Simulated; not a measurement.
Dispersion coefficients C6 (hartree bohr^6) between ground-configuration atoms and ions, from the Casimir-Polder integral (3/pi) of alpha_A(iw) alpha_B(iw). Calculated with a radial shooting solver on a logarithmic mesh with Libxc functionals: scalar-relativistic Kohn-Sham, LDA (Slater exchange, Perdew-Wang correlation), spin-polarised, spherical densities, finite nucleus; open shells are filled with parallel spins first (spin-orbit coupling, left out, can overturn this in heavy ions); Fermi nuclear charge, rms radius of each element as measured or else 0.836 A^(1/3) + 0.57 fm. Response by self-consistent Sternheimer equations with the Hartree and adiabatic LDA kernel, the relativistic mass of each level held fixed and spin-orbit coupling left out. For heavy and open-shell atoms this level of theory can miss by tens of per cent.

C6,Rb2+,Cr,Md+,Md3+,Si3+,Lu3+,B+,Yb2+
Rb2+,33.14,,,,,,,
Cr,103.5,544.6,,,,,,
Md+,98.24,432.3,363.4,,,,,
Md3+,38.01,108.6,107.6,45.76,,,,
Si3+,17.99,76.24,64.94,19.34,11.89,,,
Lu3+,26.43,75.06,74.56,31.88,13.40,22.21,,
B+,27.29,120.8,101.3,28.78,18.56,19.91,29.14,
Yb2+,34.74,109.8,104.2,40.91,18.74,28.47,28.25,37.17

Static polarisabilities (bohr^3): Rb2+ ([Ar] 3d10 4s2 4p5) 6.650, Cr ([Ar] 3d5 4s1) 66.55, Md+ ([Rn] 5f13 7s1) 43.35, Md3+ ([Rn] 5f12) 6.555, Si3+ ([Ne] 3s1) 6.556, Lu3+ ([Xe] 4f14) 4.515, B+ ([He] 2s2) 10.77, Yb2+ ([Xe] 4f14) 7.766. The combination rule 2 Ca Cb / ((alpha_b/alpha_a) Ca + (alpha_a/alpha_b) Cb) gives 99.11 for Yb2+-Md+, against 104.2 from the integral.

Time and hardware: 8 timed runs behind this took 0.3 to 4.4 s of wall time each (median 2.2 s), on one thread (processor not recorded).
